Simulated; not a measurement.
Question: The table gives one normalised radial function P(r) = r R(r) (large component) of Es+ in [Rn] 5f11 7s1 (r in bohr). Calculated with a radial shooting solver on a logarithmic mesh with Libxc functionals: Dirac Kohn-Sham, PBE, spin-unpolarised, spherical densities, point nucleus; open shells are shared between the two j in proportion to 2j + 1; speed of light set to 13703.6 atomic units (100 times the physical value, a model run).

r	P
0.001141	0.0000
0.001571	0.0000
0.00218	0.0000
0.003003	0.0000
0.004135	0.0000
0.00574	0.0000
0.007905	0.0001
0.01097	0.0003
0.01511	0.0008
0.02081	0.0026
0.02889	0.0081
0.03978	0.0228
0.05523	0.0602
0.07606	0.1388
0.1047	0.2766
0.1454	0.4572
0.2002	0.5624
0.2757	0.4220
0.3828	-0.0609
0.5271	-0.6675
0.7318	-1.0385
1.008	-0.9796
1.388	-0.6785
1.927	-0.3595
2.653	-0.1499
3.654	-0.0469
5.072	-0.0096
6.985	-0.0011
9.696	-0.0001
13.35	0.0000

Which n and l does it have? It may be an empty orbital.

Answer: n = 5, l = 3: the number of nodes gives n - l - 1 = 1, the rise at small r points to l (this Dirac orbital starts as r^gamma with gamma = sqrt((l + 1)^2 - (Z/c)^2) = 4.00; the j = 7/2 orbital of l + 1 starts with the same power, but with a smaller coefficient, and then steepens), and the extent must fit the shell. The curve is that of 5f7/2; the two j differ most near the nucleus, where j = l - 1/2 has the larger amplitude, and in heavy atoms j = l - 1/2 is also the more compact. 5f7/2: eigenvalue -18.969 eV, 1 radial node at r = 0.370 bohr, <r> = 1.05 bohr, 90 % of the charge inside 1.67 bohr.

Timing: the calculation behind this took 0.26 s of wall time on one thread (processor not recorded).
